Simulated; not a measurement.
ClFH2NY (`[NH2][Y]([F])[Cl]`). Total charge 0; spin multiplicity 1. Y takes the def2 core potential.

Cartesian coordinates in Å:
```
N -0.9763 0.6333 -0.2943
Y 0.8052 -0.4182 0.1547
F 2.4438 0.2375 -0.7670
Cl 0.7042 -2.3189 1.7477
H -1.8993 0.4426 0.0792
H -1.0776 1.4236 -0.9204
```

Q: What are the harmonic wavenumbers in cm⁻¹ at PBE0-D4/def2-TZVP (finite differences of forces, unscaled)? (An estimate is asked.)

A: The calculation gave: 50, 94, 128, 340, 351, 445, 559, 587, 592, 1554, 3534, 3618.

Q: Is this a minimum?

A: Yes, all 12 modes are real.

Q: Give the ideal-gas thermochemistry at 298.15 K and 1 bar (rigid rotor, harmonic oscillator; point group Cs, symmetry number 1).

A: Zero-point energy 70.9 kJ/mol; H(298) − E = 90.7 kJ/mol; entropy 354.5 J/(mol·K), of which translation 172.1, rotation 115.4, vibration 67.0; G(298) − E = -15.0 kJ/mol. Modes under 100 cm⁻¹ are hindered rotations or soft bends, so the harmonic entropy is rough.

Q: And at 400, 500, 600, 800 and 1000 K?

A: 
```csv
T (K),H − E (kJ/mol),S (J/mol/K),G − E (kJ/mol)
400,100.4,382.2,-52.5
500,110.4,404.6,-91.9
600,120.8,423.6,-133.3
800,142.5,454.7,-221.3
1000,165.0,479.8,-314.8
```

Wall times of runs on this molecule (6 atoms): PBE0-D4/def2-TZVP relaxation, 27 s; PBE0-D4/def2-TZVP vibrational analysis, 70 s. They ran on 2 threads (processor not recorded). The program was a development build.
